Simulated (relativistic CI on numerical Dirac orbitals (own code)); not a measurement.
## Sensitivity of the levels of Og⁹⁰⁺ to α and to the nuclear radius

Calculated at this level of theory: Dirac-Coulomb-Breit CI, orbitals from a KLI potential per configuration, derivatives by finite differences, unscaled Slater integrals, QED left out (own radial code, finite nucleus).

CI space (outside the closed core [Ne] 3s2): 3p6.3d10, 3p6.3d9.4s, 3p6.3d9.4p, 3p6.3d9.4d, 3p6.3d8.4s2, 3p5.3d10.4s, 3p6.3d9.4f, 3p6.3d8.4s.4p. Levels of other configurations are missing.

With x = (α/α₀)² − 1 an excitation energy changes as ω = ω₀ + qx; K = 2q/ω₀ is the relative enhancement. Terms are leading LS components, so labels can repeat. The field-shift factor is F = δν/δ⟨r²⟩ for the transition from the lowest level.

Lowest level 3p6.3d10 1S_0.

```tsv
Level	ω₀ (cm⁻¹)	q (cm⁻¹)	K	F (GHz/fm²)
3p6.3d9.4s 3D_3	34061928	-2.432e+07	-1.43	233000
3p6.3d9.4s 1D_2	34100359	-2.429e+07	-1.42	233000
3p6.3d9.4p 3P°_2	35847985	-2.467e+07	-1.38	70400
3p6.3d9.4p 3F°_3	35860031	-2.467e+07	-1.38	70300
3p6.3d9.4s 3D_1	38939790	-1.921e+07	-0.987	235000
3p6.3d9.4s 3D_2	38956584	-1.92e+07	-0.986	235000
3p6.3d9.4p 3F°_2	40711542	-1.959e+07	-0.962	72600
3p6.3d9.4p 3D°_1	40783828	-1.952e+07	-0.957	72400
3p5.3d10.4s 3P°_2	44913053	-1.84e+07	-0.819	235000
3p5.3d10.4s 1P°_1	44971957	-1.83e+07	-0.814	234000
3p6.3d9.4p 3F°_4	46866431	-3.527e+06	-0.151	6480
3p6.3d9.4p 1D°_2	46914303	-3.607e+06	-0.154	7880
3p6.3d9.4p 1P°_1	46940843	-3.636e+06	-0.155	8390
3p6.3d9.4p 3D°_3	46948162	-3.514e+06	-0.15	6490
3p6.3d9.4d 3P_1	49285007	-3.218e+06	-0.131	6920
3p6.3d9.4d 3G_4	49321409	-3.239e+06	-0.131	6920
3p6.3d9.4d 3D_2	49361610	-3.223e+06	-0.131	6930
3p6.3d9.4d 3F_3	49390023	-3.223e+06	-0.131	6930
3p6.3d9.4d 1P_1	51144709	-1.183e+06	-0.0463	7570
3p6.3d9.4d 3G_5	51159819	-1.189e+06	-0.0465	7560
3p6.3d9.4d 3D_3	51232340	-1.175e+06	-0.0459	7570
3p6.3d9.4d 1D_2	51255945	-1.167e+06	-0.0455	7580
3p6.3d9.4d 3F_4	51257978	-1.176e+06	-0.0459	7570
```

At this charge energies of transitions that change n are usually good to better than 1 %, and those within a shell (Δn = 0) to a few per cent.
